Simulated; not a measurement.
Values are calculated unless marked as measured or tabulated.
Cf XI, 88 electrons, occupied as [Hg] 5f6 6p2 (the NIST ground configuration).

Level of theory: Dirac Kohn-Sham, PBE, spin-unpolarised, spherical densities, point nucleus; open shells are shared between the two j in proportion to 2j + 1 (a radial shooting solver on a logarithmic mesh with Libxc functionals).

Energy parts (Ry):
| part | energy |
|---|---|
| total | -66164.8206 |
| kinetic | 84538.5991 |
| electron-nucleus | -173024.1165 |
| Hartree | 23388.0691 |
| exchange-correlation | -1067.3724 |

Orbitals (lengths in bohr, moments of r in powers of bohr):
orbital      occ.  eigenvalue (Ry)       <r^4>
1s1/2           2        -9967.621   1.380e-07
2s1/2           2        -1917.106  0.00001811
2p1/2           2        -1851.663  0.00001017
2p3/2           4        -1464.077  0.00002157
3s1/2           2        -502.2959   0.0006437
3p1/2           2        -472.7400   0.0005404
3p3/2           4        -381.9354   0.0009324
3d3/2           4        -336.7249   0.0005801
3d5/2           6        -319.0425   0.0006749
4s1/2           2        -141.2363     0.01265
4p1/2           2        -127.7118     0.01269
4p3/2           4        -103.2729     0.02061
4d3/2           4        -82.25325     0.02081
4d5/2           6        -77.87308     0.02367
4f5/2           6        -50.19169     0.02260
4f7/2           8        -48.99004     0.02402
5s1/2           2        -41.12540      0.2076
5p1/2           2        -35.62248      0.2409
5p3/2           4        -29.34077      0.3887
5d3/2           4        -21.30878      0.5767
5d5/2           6        -20.35066      0.6563
5f5/2     2.57143        -11.31352       1.779
5f7/2     3.42857        -11.14522       1.886
6s1/2           2        -14.58960       3.383
6p1/2    0.666667        -12.68873       4.450
6p3/2     1.33333        -11.20874       6.807
6d3/2           0         -8.61119       12.42
6d5/2           0         -8.40136       13.68
7s1/2           0         -7.38752       34.88

The highest occupied level is 5f7/2 at -151.64 eV. For comparison, the ionisation energy in NIST's Atomic Spectra Database is 178 eV (theoretical). In exact Kohn-Sham theory the highest level is minus the ionisation energy, but local and semilocal functionals leave it too shallow, through self-interaction and a potential that decays too fast; potentials with the right tail come closer.

Beside tabulated values, note that spin-unpolarised runs miss the spin-polarisation part of the exchange energy of open shells.

The run behind this took 0.2 s on one thread (processor not recorded).
